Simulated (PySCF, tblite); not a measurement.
**Complex of selenium dioxide and formaldehyde**

A gas-phase complex of selenium dioxide and formaldehyde; neutral, singlet. The structure comes from a short search (6 tight-binding starts) and was relaxed by PBE0-D3(BJ)/def2-SVPD; another way of binding may lie lower. Frequencies by PBE0-D3(BJ)/def2-SVPD show no clear imaginary mode.

Parts: 1 = selenium dioxide (O=[Se]=O), atoms 1–3; 2 = formaldehyde (C=O), atoms 4–7.

| atom | part | x (Å) | y (Å) | z (Å) |
| --- | --- | --- | --- | --- |
| O1 | 1 | -1.462 | -0.236 | -0.377 |
| Se2 | 1 | -0.290 | 0.766 | 0.089 |
| O3 | 1 | 0.779 | 1.079 | -1.087 |
| C4 | 2 | -1.138 | 3.223 | -1.638 |
| O5 | 2 | -1.502 | 2.910 | -0.531 |
| H6 | 2 | -0.323 | 2.661 | -2.147 |
| H7 | 2 | -1.610 | 4.079 | -2.163 |

```csv
contact,kind (by geometry),distance (Å),angle (°)
O5···Se2,closest for its radii,2.540,-
H6···O3,C–H hydrogen bond,2.200,121
```

Interaction energies are complex less parts, with the parts frozen as they stand in it; counterpoise-corrected, in kcal/mol (PySCF).

(1) Give the interaction energy at each level run.

(2) What holds them together? Decompose the wB97M-D3(BJ)/def2-TZVPD energy: frozen parts, their antisymmetrised product, then relaxation.

The parts were also relaxed and run alone, at the levels used for the complex: shieldings by PBE0/pcSseg-2.

Values alone: C4–H6 bond (Å): 1.116; shielding of H6 (ppm): 21.24; shielding of O3 (ppm): -638.5; shielding of C4 (ppm): -20.4.

(3) What does binding change?

(4) What are the binding energy from relaxed parts (wB97M-D3(BJ)/def2-TZVPD), and ΔH and ΔG of association at 298.15 K and 1 atm?

Results:

(1) 
```json
{"level": "wB97M-D3(BJ)/def2-TZVPD", "interaction": "-9.11", "superposition error removed": "-0.15"}
{"level": "PBE0-D3(BJ)/def2-TZVPD", "interaction": "-10.19", "superposition error removed": "-0.15"}
```

(2) electrostatic -22.1, Pauli repulsion +28.9, orbital relaxation -14.1, dispersion correction -1.9 kcal/mol, which sum to the value before the counterpoise correction; the Pauli term holds the exchange-correlation of the frozen density too. Of the attraction, 58 % is electrostatic, 37 % is orbital relaxation, 5 % is dispersion correction.

(3) 
| property | alone | in the complex | change |
| --- | --- | --- | --- |
| C4–H6 bond (Å) | 1.116 | 1.114 | -0.002 |
| shielding of H6 (ppm) | 21.24 | 21.89 | +0.64 |
| shielding of O3 (ppm) | -638.5 | -392.5 | +246.0 |
| shielding of C4 (ppm) | -20.4 | -25.3 | -4.9 |

(4) -8.71 kcal/mol, -6.90 with zero-point energy; ΔH -7.1 and ΔG +2.6 kcal/mol, from harmonic vibrations by PBE0-D3(BJ)/def2-SVPD with low modes damped.

Shieldings and excitations lack spin-orbit coupling, which matters at and next to atoms heavier than Zn.

The 4 runs behind this took 10 min in all, one thread each of Arm Neoverse V1 on a shared host, launched as `OMP_NUM_THREADS=1 python cluster_run.py task.json out`.
